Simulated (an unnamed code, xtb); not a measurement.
One start relaxed at several levels (xtb for GFN2-xTB, else the unnamed code in def2-TZVP; the unnamed code runs unrestricted): C5H11Si (intended: SMILES [CH2][Si](C)(C)C=C), positions of Si2 and C3 exchanged.

```xyz
17

C      1.2134     0.8772     1.5715
Si     1.3347    -1.5047    -0.3953
C      0.2789    -0.0396     0.2637
C     -1.3371    -0.7781     0.9711
C     -0.0825     1.1431    -1.1710
C     -1.2822     1.4391    -1.6448
H      1.5283     0.4115     2.4877
H      1.5199     1.9011     1.4668
H      1.8621    -1.2313    -1.3050
H      0.7152    -2.3697    -0.6146
H      2.0793    -1.8061     0.3377
H     -1.1213    -1.5016     1.7520
H     -1.9666    -0.0036     1.4008
H     -1.9071    -1.2846     0.1989
H      0.7773     1.6138    -1.6343
H     -1.4365     2.1247    -2.4643
H     -2.1760     1.0087    -1.2210
```
Charge 0, spin multiplicity 2.

Bonds are judged by distance (1.2 times the sum of covalent radii, 1.32 for bridging hydrogen, 1.5 where pieces are held stiffly; atoms across a flat four-ring of two O, N, S or halogen bridges, and doubly bridged s-block atoms, are not joined).

The multiplicity alone is fixed; the levels may sit in different spatial states.

| level | first stationary point | lowering from it (kcal/mol) | final structure | point group | C–C bonds (Å) | C–Si bonds (Å) | C–H bonds (Å) | lowest mode (cm⁻¹) | rough cost (core-s, shared machine) |
|---|---|---|---|---|---|---|---|---|---|
| GFN2-xTB | minimum | 0.0 | lost Si–C, Si–C, Si–C, C–H …; formed C–C, Si–H, Si–H, Si–H … (bonds: 4 C–C, 8 C–H, 1 C–Si, 3 H–Si) | C1 | 1.363 to 1.493 | 1.923 | 1.075 to 1.092 | 64 | - |
| PBE | minimum | 0.0 | lost C–Si, Si–C, Si–C, C–H …; formed C–C, Si–H, Si–H, Si–H … (bonds: 4 C–C, 8 C–H, 1 C–Si, 3 H–Si) | C1 | 1.339 to 1.536 | 1.949 | 1.090 to 1.102 | 95 | 1000 |
| PBE0 | minimum | 0.0 | lost C–Si, Si–C, Si–C, C–H …; formed C–C, Si–H, Si–H, Si–H … (bonds: 4 C–C, 8 C–H, 1 C–Si, 3 H–Si) | C1 | 1.328 to 1.527 | 1.926 | 1.083 to 1.094 | 96 | 2000 |

The bond counts match, but the end points are two different isomers. GFN2-xTB ends with the SiH3 group on C1, as the allylic radical [SiH3]C[C](C)C=C; PBE and PBE0 end with it on C3, as the primary radical [CH2]C([SiH3])(C)C=C. The energy differences below are therefore taken from different isomers.

GFN2-xTB: The intended structure (SMILES [CH2][Si](C)(C)C=C) lies 44.6 kcal/mol higher at this level.
GFN2-xTB: This xTB method has no spin polarisation; the multiplicity only sets the occupations.
PBE: Another start of this set ends 27.0 kcal/mol lower at this level (the intended structure, SMILES [CH2][Si](C)(C)C=C; C1).
PBE: At the end point <S²> = 0.75.
PBE0: Another start of this set ends 28.0 kcal/mol lower at this level (the intended structure, SMILES [CH2][Si](C)(C)C=C; C1).
PBE0: At the end point <S²> = 0.76.
